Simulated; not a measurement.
Results at the PBE0-D4/def2-TZVP geometry: HOMO–LUMO gap (PBE0/def2-TZVPP) 4.66 eV; HOMO energy (PBE0/def2-TZVPP) -6.33 eV; size of the dipole moment (B3LYP/def2-TZVPP) 0.72 D.

Question: Which molecule gave them?
A. `FC1(Cl)COC1`
B. `C=CSC=O`
C. `CO[C]1=N[CH2][AlH]1`
D. `[CH3][GaH][BH]CO`

Answer: C. The others give `C=CSC=O`: 5.88, -7.12, 1.63; `[CH3][GaH][BH]CO`: 5.11, -6.64, 2.79; `FC1(Cl)COC1`: 8.45, -8.01, 0.33.

B3LYP here is the variant with VWN-RPA as its local correlation; programs differ in this.

Wall time of a run on species here: PBE0-D4/def2-TZVP vibrational analysis, 3.2 min. It ran on 2 threads of Arm Neoverse V1. Shared host; development build.
